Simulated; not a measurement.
Reactions of CH$_{6}$AlFOSi, SMILES `F[CH2][AlH][O][SiH3]`.

Gas-phase electronic energies from the program, PBE0-D4/def2-TZVP geometries. CCSD(T)/CBS is the MP2 limit (def2-TZVPP, def2-QZVPP) plus CCSD(T) − MP2 in def2-TZVPP, frozen cores. This one scheme is used for every species. Functionals use def2-TZVPP. B3LYP here is the variant with VWN-RPA as its local correlation; programs differ in this. def2 core potentials past Kr. For In, Te outer-core shells are correlated without core-valence functions, which leaves a few kJ/mol of doubt a bond. One conformer a species, not always the lowest. Close contacts that the SMILES don't draw, and that count in the energies: Al···F 1.96 Å in `FC[S][AlH][F]`.

```tsv
reaction	B3LYP-D4 (kcal/mol)	CCSD(T)/CBS(def2) (kcal/mol)
`F[CH2][AlH][O][SiH3]` + `C#CC` → `CC#CCF` + `[AlH2][O][SiH3]`	0.3	1.1
`F[CH2][AlH][O][SiH3]` + `C[O][In]([OH])[OH]` → `C[O][In]([OH])[O][SiH3]` + `[OH][AlH][CH2]F`	1.8	0.9
`F[CH2][AlH][O][SiH3]` + `FBN[SiH3]` → `FBN([SiH3])[SiH3]` + `[OH][AlH][CH2]F`	15.5	14.3
`F[CH2][AlH][O][SiH3]` + `CNB[SiH3]` → `CN([SiH3])B[SiH3]` + `[OH][AlH][CH2]F`	19.5	18.6
`F[CH2][AlH][O][SiH3]` + `C[SiH2][TeH]` → `C[SiH2][Te][SiH3]` + `[OH][AlH][CH2]F`	11.0	9.7
`F[CH2][AlH][O][SiH3]` + `O=C[TeH]` → `O=C[Te][SiH3]` + `[OH][AlH][CH2]F`	12.3	10.8
`F[CH2][AlH][O][SiH3]` + `[F][AlH][SH]` → `FC[S][AlH][F]` + `[AlH2][O][SiH3]`	3.8	2.0
`F[CH2][AlH][O][SiH3]` + `NB(O)Cl` → `NB(Cl)O[SiH3]` + `[OH][AlH][CH2]F`	6.1	6.0
```

Largest T1 diagnostic: 0.017, for `C[O][In]([OH])[OH]`.

Wall-clock times of runs on species here (5 to 15 atoms): PBE0-D4/def2-TZVPP single point (19 runs), 0.75 to 12 s each on 2 to 4 threads; CCSD(T)/def2-QZVPP single point, 4.3 min on 2 threads. They ran on various AMD EPYC, Arm Neoverse and Intel Xeon processors (where recorded). Some hosts were shared, and the program was a development build.
